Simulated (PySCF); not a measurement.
Cartesian coordinates in Å; atom numbers follow the order of the lines, from 1:
```xyz
17

O     1.6790    0.9794   -1.3596
N     1.9885    0.3125   -0.3974
O     3.1064   -0.0663   -0.1399
C     0.8894   -0.1330    0.5320
C     0.0801   -1.2344   -0.1714
C    -1.0826   -0.4943   -0.8238
C    -1.4546    0.5420    0.2337
C    -0.1066    1.0047    0.8109
H     1.4295   -0.4963    1.4128
H    -0.2949   -1.9183    0.6073
H     0.6943   -1.8344   -0.8590
H    -0.7360    0.0058   -1.7411
H    -1.9143   -1.1618   -1.0938
H    -2.0470    1.3771   -0.1672
H    -2.0606    0.0661    1.0225
H    -0.1587    1.2234    1.8867
H     0.2405    1.9165    0.3056
```

Geometry: PBE0-D3(BJ)/def2-SVP; GIAO absolute shieldings from PySCF 2.14, gas phase, non-relativistic, averaged over equivalent atoms.

At PBE0/6-31G (90 basis functions, 12 s wall time on 1 thread of an Intel Xeon Platinum 8488C, shared host):
```json
{"atoms": "O3", "σ (ppm)": "-355.4"}
{"atoms": "O1", "σ (ppm)": "-305.7"}
{"atoms": "N2", "σ (ppm)": "-147.5"}
{"atoms": "C4", "σ (ppm)": "111.7"}
{"atoms": "C5/C8", "σ (ppm)": "164.1"}
{"atoms": "C6/C7", "σ (ppm)": "171.5"}
{"atoms": "H9", "σ (ppm)": "27.91"}
{"atoms": "H11/H17", "σ (ppm)": "30.30"}
{"atoms": "H12/H14", "σ (ppm)": "30.31"}
{"atoms": "H10/H16", "σ (ppm)": "30.48"}
{"atoms": "H13/H15", "σ (ppm)": "30.92"}
```

Q: Estimate the result of repeating the calculation with B97-D/pcSseg-1.

A: 
| atoms | σ at B97-D/pcSseg-1 | change |
| --- | --- | --- |
| O3 | -327.2 | +28.2 |
| O1 | -276.5 | +29.2 |
| N2 | -141.7 | +5.8 |
| C4 | 91.2 | -20.5 |
| C5/C8 | 141.4 | -22.7 |
| C6/C7 | 149.2 | -22.3 |
| H9 | 26.84 | -1.07 |
| H11/H17 | 29.17 | -1.13 |
| H12/H14 | 29.35 | -0.96 |
| H10/H16 | 29.50 | -0.98 |
| H13/H15 | 29.89 | -1.03 |

The largest change is at O1 (oxygen bonded to N). Cost: 181 basis functions, 39 s wall time on 1 thread of an Intel Xeon Platinum 8488C, shared host. The order of the carbon signals is the same at both levels.
